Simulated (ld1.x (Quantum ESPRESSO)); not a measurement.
u(r) = r·R(r): atom against pseudo-atom (Cm)

Columns: radius, all-electron u(r) and pseudo u(r) of the 6p shell (level -26.91 eV) of curium in the configuration [Xe] 4f14 5d10 5f7 6s2 6p6 6d1 7s1.5 7p0.5; LDA (PZ), scalar-relativistic, TM scheme, ld1.x (Quantum ESPRESSO) 7.5.

```csv
r (bohr),all-electron,pseudo
0.155,-0.0273,0.0159
0.310,0.2178,0.0635
0.465,-0.3645,0.1424
0.620,-0.4470,0.2510
0.775,-0.1131,0.3854
0.930,0.3005,0.5358
1.085,0.6241,0.6848
1.240,0.8194,0.8082
1.395,0.9038,0.8830
1.550,0.9089,0.8985
1.705,0.8637,0.8614
1.860,0.7907,0.7906
2.015,0.7051,0.7051
2.170,0.6170,0.6170
2.325,0.5323,0.5323
2.480,0.4543,0.4543
2.635,0.3845,0.3845
2.790,0.3232,0.3232
2.945,0.2703,0.2703
3.100,0.2250,0.2250
3.255,0.1866,0.1866
3.410,0.1543,0.1543
3.565,0.1273,0.1273
3.720,0.1048,0.1048
3.875,0.0861,0.0861
4.030,0.0706,0.0706
```

Problem. How many radial nodes do the two functions have?

Solution. The all-electron 6p function has n − l − 1 = 4 (the table is too coarse to show those close to the nucleus); the pseudo-wave has 0, since the states of the same l below it are removed with the core.

Problem. At about which radius was the pseudo-wave matched?

Solution. 2.05 bohr. The columns agree to 0.0005 from 1.86 bohr on; several derivatives are matched, so the curves merge somewhat inside the radius.

Problem. Where does each function peak?

Solution. Outermost all-electron maximum near 1.55 bohr, pseudo maximum near 1.55 bohr (to the table’s step).

Problem. Is the pseudo-wave norm-conserving?

Solution. Yes: the TM scheme keeps the norm inside the radius equal to the all-electron one, which fixes the energy derivative of the logarithmic derivative at the level.

The run behind this needed 4.3 s (wall time) on one thread (processor not recorded).
